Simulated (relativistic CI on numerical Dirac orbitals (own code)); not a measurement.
Computed by Dirac-Coulomb-Breit CI, orbitals from a KLI potential per configuration, QED by a radiative potential, unscaled Slater integrals (own radial code, finite nucleus).

The strongest absorption lines from the ground level of an ion, among the configurations computed and to levels below about 5210 eV (vacuum wavelength in Å, gf): 2.4954 (4.9), 2.5025 (5.5), 2.5027 (6.6), 2.5123 (1.3), 2.5136 (1.6), 2.8331 (1), 3.1039 (0.58), 13.391 (0.69).

Problem. Which ion is it?
A. Bk⁷⁰⁺
B. Lr⁷⁶⁺
C. Mt⁸²⁺
D. Mc⁸⁸⁺

Solution. B. Lr⁷⁶⁺ has 27 electrons and the ground level 3s2 3p6 3d9 2D_5/2; the strongest line goes to 3s2 3p6 3d8 4f 2D°_5/2. The pattern of lines fixes the number of electrons, and along that sequence the line energies rise steadily with the charge (about as its square where n changes within one kind of shell, about linearly where n is kept but much faster in heavy ions where fine structure, which grows about as Z⁴, sets the gap, and irregularly where shells cross), which fixes Z. Configurations outside the model, such as inner-shell arrays, can give stronger lines. At this charge energies of transitions that change n are usually good to better than 1 %, and those within a shell (Δn = 0) to a few per cent.

LS names give the leading component of a level, which can be under half, so a name can repeat, a term be missing and a line seem to break the LS rules.

Run time: the calculation behind this took 0.5 s of wall time on one thread (processor not recorded).
